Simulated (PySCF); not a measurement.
A series of related molecules.

All values: B3LYP/def2-SVPD (PySCF) at GFN2-xTB geometries, gas phase, one conformer each. Core orbitals are frozen in the response; Δα² is half the sum of the squared differences of the principal polarisabilities.

(1) Rank by polarisability anisotropy Δα, highest first.
A. `[CH2:1]=[CH:2][CH2:3][O:4][C:5]([F:6])([F:7])[CH2:8][F:9]` with C1–C2–C3–O4 135°, C2–C3–O4–C5 179°, C3–O4–C5–F6 57°, O4–C5–C8–F9 -179°
B. `[CH3:1][C@@H:2]1[CH2:3][O:4][C:5]([F:6])([F:7])[C@H:8]1[F:9]` with C1–C2–C3–O4 -154°, C2–C3–O4–C5 30°, C3–O4–C5–F6 104°, O4–C5–C8–F9 -125°
C. `[CH3:1][CH2:2][CH2:3][O:4][C@H:5]([F:6])[CH2:7][F:8]` with C1–C2–C3–O4 -178°, C2–C3–O4–C5 -81°, C3–O4–C5–F6 -73°, O4–C5–C7–F8 -93°
D. `[CH3:1]/[CH:2]=[CH:3]/[O:4][C:5]([F:6])([F:7])[CH2:8][F:9]` with C2–C3–O4–C5 9°, C3–O4–C5–F6 -170°, O4–C5–C8–F9 -174°
E. `[CH3:1][CH2:2][O:3][C:4]([F:5])([F:6])[CH2:7][F:8]` with C1–C2–O3–C4 180°, C2–O3–C4–F5 -58°, O3–C4–C7–F8 180°

(2) Rank by dipole moment, lowest first.
A. `[CH3:1][C@@H:2]1[CH2:3][O:4][C:5]([F:6])([F:7])[C@H:8]1[F:9]` with C1–C2–C3–O4 -154°, C2–C3–O4–C5 30°, C3–O4–C5–F6 104°, O4–C5–C8–F9 -125°
B. `[CH3:1][CH2:2][CH2:3][O:4][C@H:5]([F:6])[CH2:7][F:8]` with C1–C2–C3–O4 -178°, C2–C3–O4–C5 -81°, C3–O4–C5–F6 -73°, O4–C5–C7–F8 -93°
C. `[CH3:1][CH2:2][O:3][C:4]([F:5])([F:6])[CH2:7][F:8]` with C1–C2–O3–C4 180°, C2–O3–C4–F5 -58°, O3–C4–C7–F8 180°
D. `[CH3:1]/[CH:2]=[CH:3]/[O:4][C:5]([F:6])([F:7])[CH2:8][F:9]` with C2–C3–O4–C5 9°, C3–O4–C5–F6 -170°, O4–C5–C8–F9 -174°

(3) Rank by HOMO–LUMO gap, lowest first.
A. `C=CCOC(F)(F)CF`
B. `CCCO[C@H](F)CF`
C. `C[C@@H]1COC(F)(F)[C@H]1F`
D. `C/C=C/OC(F)(F)CF`
E. `CCOC(F)(F)CF`

## Answers

(1) A (4.59 Å³), D (3.78 Å³), C (2.92 Å³), E (2.33 Å³), B (1.70 Å³).

(2) B (1.59 D), C (3.19 D), D (3.68 D), A (4.39 D).

(3) D (7.01 eV), A (7.37 eV), B (8.55 eV), C (8.97 eV), E (9.21 eV).

All values together:

```tsv
SMILES	formula	μ (D)	HOMO (eV)	LUMO (eV)	α (Å³)	Δα (Å³)	electrons	α per electron (Å³)
CCOC(F)(F)CF	C4H7F3O	3.19	-8.93	0.28	8.59	2.33	66	0.130
C=CCOC(F)(F)CF	C5H7F3O	3.05	-7.92	-0.55	10.33	4.59	72	0.143
CCCO[C@H](F)CF	C5H10F2O	1.59	-8.24	0.32	10.31	2.92	66	0.156
C[C@@H]1COC(F)(F)[C@H]1F	C5H7F3O	4.39	-8.85	0.11	9.43	1.70	72	0.131
C/C=C/OC(F)(F)CF	C5H7F3O	3.68	-7.14	-0.13	10.18	3.78	72	0.141
```

Conformers: `[CH3:1][CH2:2][O:3][C:4]([F:5])([F:6])[CH2:7][F:8]` with C1–C2–O3–C4 180°, C2–O3–C4–F5 -58°, O3–C4–C7–F8 180°; `[CH2:1]=[CH:2][CH2:3][O:4][C:5]([F:6])([F:7])[CH2:8][F:9]` with C1–C2–C3–O4 135°, C2–C3–O4–C5 179°, C3–O4–C5–F6 57°, O4–C5–C8–F9 -179°; `[CH3:1][CH2:2][CH2:3][O:4][C@H:5]([F:6])[CH2:7][F:8]` with C1–C2–C3–O4 -178°, C2–C3–O4–C5 -81°, C3–O4–C5–F6 -73°, O4–C5–C7–F8 -93°; `[CH3:1][C@@H:2]1[CH2:3][O:4][C:5]([F:6])([F:7])[C@H:8]1[F:9]` with C1–C2–C3–O4 -154°, C2–C3–O4–C5 30°, C3–O4–C5–F6 104°, O4–C5–C8–F9 -125°; `[CH3:1]/[CH:2]=[CH:3]/[O:4][C:5]([F:6])([F:7])[CH2:8][F:9]` with C2–C3–O4–C5 9°, C3–O4–C5–F6 -170°, O4–C5–C8–F9 -174°.

Run times: 5 timed runs behind this (TDDFT B3LYP/def2-SVPD; inputs of 15 to 18 atoms) took 95 s to 1.9 min of wall time each (median 1.8 min), on one thread of Arm Neoverse N1. The hosts were shared with other jobs.
